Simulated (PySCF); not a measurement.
**Radon: a sound run and one with changed settings**

Sound run: Rn [Rn], Rn⁺ [Xe] 4f14 5d10 6s2 6p5. Computed with PySCF 2.14 in def2-SVP with the def2 core potential (60 electrons), with a scalar-relativistic core potential. In the sound run the correlated levels freeze 5s2 5p6 5d10 outside the core potential. The sound run starts from symmetry-adapted Hartree-Fock orbitals and uses a fine grid where one is needed.

Changed run: all electrons correlated in a basis built for the valence shell.

```csv
species,method,sound run (hartree),changed run (hartree),converged
Rn,MP2,-287.67144,-288.18781,yes
Rn⁺,MP2,-287.24900,-287.75927,yes
```

Ionisation energy of Rn:

```tsv
method	sound run (eV)	changed run (eV)
UHF	10.763	10.763
MP2	11.495	11.661
SCS-MP2	11.438	11.549
```

A valence basis has no tight correlating functions, so it recovers only part of the core correlation, and not evenly between atom and ion.

For comparison, NIST gives 10.748 eV between the lowest levels.

Time and hardware: 12 of the runs behind this (PySCF) needed 0.04 to 2.4 s of wall time each (median 0.35 s), on one thread of Arm Neoverse V1. The hosts were shared with other jobs, which can slow a run. Work shared with other runs, such as the integrals, isn't counted.
